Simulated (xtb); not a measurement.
CrFO₂, charge -1, singlet, at a GFN2-xTB geometry of the parent state (such geometries of metal compounds can be far from the true shape) (the multiplicity is a formal guess); GFN1-xTB in xtb 6.7.1.

Input for xtb:
```
$ xtb mol.xyz --gfn 1 --chrg -1 --uhf 0 --json

# file mol.xyz
4

Cr     0.02076939    -0.01910847     0.01855706
O      1.47023574    -0.30501994    -0.40978795
O     -0.42309097    -0.65838513     1.34539195
F     -0.98618039     0.90731598    -0.88113348
```

### Question
Write the output that xtb gives for this input, abridged.

### Answer

```
   ID    Z sym.   atoms
    1   24 Cr     1
    2    8 O      2, 3
    3    9 F      4

           -------------------------------------------------
          |                Calculation Setup                |
           -------------------------------------------------

           -------------------------------------------------
          |                 G F N 1 - x T B                 |
           -------------------------------------------------

          ...................................................
          :                      SETUP                      :
          :.................................................:
          :  # basis functions                  22          :
          :  # atomic orbitals                  21          :
          :  # shells                            9          :
          :  # electrons                        26          :
          :  # halogen bonds                     0          :
          :  max. iterations                   250          :
          :  Hamiltonian                  GFN1-xTB          :
          :  restarted?                      false          :
          :  GBSA solvation                  false          :
          :  PC potential                    false          :
          :  electronic temp.          300.0000000     K    :
          :  accuracy                    1.0000000          :
          :  -> integral cutoff          0.2500000E+02      :
          :  -> integral neglect         0.1000000E-07      :
          :  -> SCF convergence          0.1000000E-05 Eh   :
          :  -> wf. convergence          0.2000000E-04 e    :
          :  Broyden damping             0.4000000          :
          :  net charge                         -1          :
          :  unpaired electrons                  0          :
          ...................................................

 iter      E             dE          RMSdq      gap      omega  full diag
   1    -15.8370477 -0.158370E+02  0.176E+01    1.11       0.0  T
   2    -14.6697519  0.116730E+01  0.180E+01    0.63       1.0  T
   3    -16.3633980 -0.169365E+01  0.890E+00    0.69       1.0  T
   4    -16.2220904  0.141308E+00  0.391E+01    0.50       1.0  T
   5    -15.5424271  0.679663E+00  0.195E+01    0.94       1.0  T
   6    -16.7058017 -0.116337E+01  0.317E+00    0.77       1.0  T
   7    -16.7594306 -0.536289E-01  0.137E+00    0.81       1.0  T
   8    -16.7712138 -0.117832E-01  0.108E-01    0.84       1.0  T
[...]
         :: total energy             -16.688955524853 Eh    ::
[...]
        10        2.0000           -0.3105129              -8.4495
        11        2.0000           -0.3059036              -8.3241
        12        2.0000           -0.2902079              -7.8970
        13        2.0000           -0.2022194              -5.5027 (HOMO)
        14        0.0000           -0.1714103              -4.6643 (LUMO)
        15                         -0.1368615              -3.7242
        16                         -0.0597087              -1.6248
        17                         -0.0474752              -1.2919
        18                          0.0930764               2.5327
        19                          0.1175987               3.2000
        20                          0.4555395              12.3959
        21                          0.5472838              14.8924
      -------------------------------------------------------------
                  HL-Gap            0.0308091 Eh            0.8384 eV
             Fermi-level           -0.1868148 Eh           -5.0835 eV

  Mulliken/CM5 charges         n(s)   n(p)   n(d)
     1Cr    0.63350  1.18728   0.596  0.998  3.772
     2O    -0.61004 -0.82712   1.729  4.881  0.000
     3O    -0.61004 -0.82712   1.729  4.881  0.000
     4F    -0.41342 -0.53305   1.812  5.601  0.000

Wiberg/Mayer (AO) data.
largest (>0.10) Wiberg bond orders for each atom

 ---------------------------------------------------------------------------
     #   Z sym  total        # sym  WBO       # sym  WBO       # sym  WBO
 ---------------------------------------------------------------------------
     1  24 Cr   5.121 --     3 O    2.067     2 O    2.067     4 F    0.987
     2   8 O    2.231 --     1 Cr   2.067     3 O    0.125
     3   8 O    2.231 --     1 Cr   2.067     2 O    0.125
     4   9 F    1.066 --     1 Cr   0.987
 ---------------------------------------------------------------------------

Topologies differ in total number of bonds
Writing topology from bond orders to xtbtopo.mol

 dipole moment from electron density (au)
     X       Y       Z
  -0.8603   0.7915  -0.7687  total (Debye):    3.556

           -------------------------------------------------
          | TOTAL ENERGY              -16.688955524853 Eh   |
          | GRADIENT NORM               0.010322200860 Eh/α |
          | HOMO-LUMO GAP               0.838358835270 eV   |
           -------------------------------------------------

normal termination of xtb
```
